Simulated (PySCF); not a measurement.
Two species compared at the same levels of theory.

First species: CH10OSSi4.
Structure used (GFN2-xTB), in Å, numbered top down from 1:
```xyz
17
CH10OSSi4 angstrom
O     -2.1821    0.0358    1.9915
Si    -1.8464    1.2326    0.9289
Si    -0.2148   -0.0210   -0.1300
Si    -0.8911   -2.1942   -0.7332
Si     2.0441    0.2509    0.5058
C      2.2382    0.9574   -1.2655
S      0.5350    1.0189   -1.9415
H     -2.8508    0.1355    2.6634
H     -3.0695    1.5886    0.1980
H     -1.4729    2.4470    1.6704
H      0.2063   -3.0544   -1.1937
H     -1.9125   -2.2246   -1.7858
H     -1.4654   -2.8316    0.4539
H      2.4514    1.2680    1.4852
H      2.9489   -0.8925    0.6849
H      2.6446    1.9649   -1.3138
H      2.8300    0.3307   -1.9296
```

Second species: CH₁₁NOSi₃.
SMILES: `CN[Si@@H]([SiH3])[SiH2]O`

Levels: CAM-B3LYP/def2-SVPD for dipole moment, HOMO energy, LUMO energy, HOMO–LUMO gap, static isotropic polarisability and electronic spatial extent ⟨r²⟩ about the centre of nuclear charge; TDDFT CAM-B3LYP/def2-SVPD for lowest singlet excitation; TDA CAM-B3LYP/def2-SVPD for lowest triplet excitation (Tamm–Dancoff); GFN2-xTB for rotational constant A and rotational constant C. Geometries: GFN2-xTB. Each species is one conformer at its optimised geometry, gas phase, non-relativistic unless stated. Electronic properties by PySCF.

Dipoles, sizes and rotational constants follow the conformer. The torsions of the flexible species, by atom-mapped SMILES:
- `[OH:1][SiH2:2][Si@:3]1([SiH3:4])[SiH2:5][CH2:6][S:7]1`: O1–Si2–Si3–Si4 50°, H–O1–Si2–Si3 180°
- `[CH3:1][NH:2][Si@@H:3]([SiH3:4])[SiH2:5][OH:6]`: C1–N2–Si3–Si4 52°, N2–Si3–Si5–O6 173°, H–O6–Si5–Si3 -65°

Values for the first species:

- Dipole moment: 2.19 D
- HOMO energy: -7.67 eV
- LUMO energy: -0.23 eV
- HOMO–LUMO gap: 7.44 eV
- Lowest singlet excitation: 4.42 eV
- Lowest triplet excitation (Tamm–Dancoff): 4.12 eV
- Static isotropic polarisability: 149.9 au
- Electronic spatial extent ⟨r²⟩ about the centre of nuclear charge: 2107 bohr²
- Rotational constant A: 1.170 GHz
- Rotational constant C: 0.631 GHz

(1) Estimate the same properties for the second species, and the change in each.

Answers

(1) 
| property | first | second | second less first |
| --- | --- | --- | --- |
| dipole moment | 2.19 D | 1.57 D | -0.62 D |
| HOMO energy | -7.67 eV | -7.96 eV | -0.29 eV |
| LUMO energy | -0.23 eV | 0.09 eV | +0.32 eV |
| HOMO–LUMO gap | 7.44 eV | 8.05 eV | +0.61 eV |
| lowest singlet excitation | 4.42 eV | 4.90 eV | +0.48 eV |
| lowest triplet excitation (Tamm–Dancoff) | 4.12 eV | 4.56 eV | +0.44 eV |
| static isotropic polarisability | 149.9 au | 110.2 au | -39.7 au |
| electronic spatial extent ⟨r²⟩ about the centre of nuclear charge | 2107 bohr² | 1525 bohr² | -582 bohr² |
| rotational constant A | 1.170 GHz | 2.096 GHz | +0.926 GHz |
| rotational constant C | 0.631 GHz | 0.783 GHz | +0.152 GHz |

On the first: The vertical singlet–triplet gap S1 − T1 is 0.30 eV (TDDFT singlet less Tamm–Dancoff triplet; S1: HOMO→LUMO, weight 0.87; T1: HOMO→LUMO, weight 0.81). No computed singlet falls in the visible range (750 to 380 nm, 1.65 to 3.26 eV); S1 lies 1.16 eV above its blue end.

On the second: In wavenumbers S1 is 39500 cm⁻¹ (1 eV = 8065.54 cm⁻¹). The principal polarisabilities are 93.2, 111.7 and 125.6 au; their mean is the isotropic value.

Cost: of two timed runs behind this (TDDFT CAM-B3LYP/def2-SVPD; inputs of 17 atoms), the shorter needed 49 s of wall time and the longer 1.7 min, on one thread of Arm Neoverse V1 or Arm Neoverse V2. The hosts were shared, so the times are rough.
